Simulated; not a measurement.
The gradient vanishes at this geometry of NbH5 (point group D5h).

```xyz
6

Nb     0.0001     0.0000     0.0000
H      1.8090     0.0002     0.0000
H      0.5592     1.7204     0.0000
H     -1.4636     1.0626     0.0000
H     -1.4629    -1.0629     0.0000
H      0.5583    -1.7204     0.0000
```
Charge 0, spin multiplicity 1.

Q: A frequency calculation with PBE-D3(BJ)/def2-TZVP with def2 ECPs, restricted follows. What does it show?

A: Saddle of order 3, 2588i, 2586i, 2022i cm⁻¹. Harmonic wavenumbers (cm⁻¹): 2588i, 2586i, 2022i, 474, 474, 819 (the lowest ones). The lowest imaginary mode moves mainly H2, H3, H4, H6. Stepping along it and relaxing lowers the energy by 346.7 kJ/mol: the bonds are kept, in a shape that is five-coordinate with largest angles of 120° and 120° (that point against this one: H–Nb 1.71/1.75/1.78 against 1.81 Å; sorted bond angles differing by up to 39°), and the point group is then C2v (first-order saddle, 87i cm⁻¹). Further pushes lead 1.23 kJ/mol lower still, to a minimum (same bonds, five-coordinate with largest angles of 120° and 120°; Cs). The finite-difference Hessian keeps the D3 coordination weights fixed. At the first point: the restricted determinant passes the stability check, but imaginary wavenumbers of thousands of cm⁻¹ are unusually large for out-of-plane bending and may reflect a nearby electronic state, so their size should be read with caution.
